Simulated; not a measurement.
Gas-phase electronic energies from the program, PBE0-D4/def2-TZVP geometries. CCSD(T)/CBS is the MP2 limit (def2-TZVPP, def2-QZVPP) plus CCSD(T) − MP2 in def2-TZVPP, frozen cores. This one scheme is used for every species. DFT in def2-TZVPP. B3LYP here is the variant with VWN-RPA as its local correlation; programs differ in this. One conformer a species, not always the lowest.

Consider the ligand exchange at the Si–N bond: `N[SiH2]C[SiH2]N` + HCl → `N[SiH2]C[SiH2]Cl` + NH₃.

```
             level  ΔE (kJ/mol)  difference from CCSD(T)/CBS
            PBE-D4        -48.9                          0.3
         r2SCAN-D4        -49.2                          0.0
           PBE0-D4        -49.4                         -0.2
          B3LYP-D4        -46.2                          3.0
           ωB97X-V        -48.1                          1.1
           ωB97M-V        -47.3                          1.9
            B2PLYP        -49.3                         -0.1
               PBE        -51.9                         -2.7
            r2SCAN        -50.1                         -0.9
              PBE0        -51.9                         -2.7
             B3LYP        -50.7                         -1.5
     HF/def2-TZVPP        -53.9                         -4.7
    MP2/def2-TZVPP        -47.9                          1.3
SCS-MP2/def2-TZVPP        -47.4                          1.8
   CCSD/def2-TZVPP        -45.2                          4.0
CCSD(T)/def2-TZVPP        -44.7                          4.5
     HF/def2-QZVPP        -54.3                         -5.1
    MP2/def2-QZVPP        -50.6                         -1.4
SCS-MP2/def2-QZVPP        -50.2                         -1.0
      HF/CBS(def2)        -54.4                         -5.2
     MP2/CBS(def2)        -52.4                         -3.2
    CCSD/CBS(def2)        -49.7                         -0.5
       CCSD(T)/CBS        -49.2                            0
```

Largest T1 diagnostic among the species: 0.010.

The D4 term adds +4.5 kJ/mol with B3LYP and +2.5 kJ/mol with PBE0; it sums over pairs of atoms, weighted by their polarisabilities, and B3LYP, whose exchange is more repulsive, gets the larger term. In def2-TZVPP, CCSD(T) changes the Hartree–Fock value by +9.3 kJ/mol (the triples alone add +0.5 kJ/mol) and MP2 changes it by +6.1 kJ/mol.

CCSD(T)/CBS has its own doubt, a few kJ/mol and more with outer-core shells, so smaller differences from it don't rank the levels.

Wall-clock times of runs on species here (2 to 15 atoms): B97M-V/def2-TZVPP single point (2 runs), 0.7 to 1.2 s each on 2 threads; r2SCAN-D4/def2-TZVPP single point (4 runs), 0.6 to 7.5 s each on 2 to 4 threads, plus one NVIDIA H100 GPU for one of the runs; wB97M-V/def2-TZVPP single point (4 runs), 0.8 to 20 s each on 2 to 4 threads, plus one NVIDIA H100 GPU for one of the runs; MP2/def2-QZVPP single point (2 runs), 3.8 to 45 s each on 2 to 4 threads, plus one NVIDIA H100 GPU for one of the runs. They ran on AMD EPYC 7R13 or Arm Neoverse V1 (where recorded). Some hosts and some GPUs were shared with other jobs. The program was a development build.
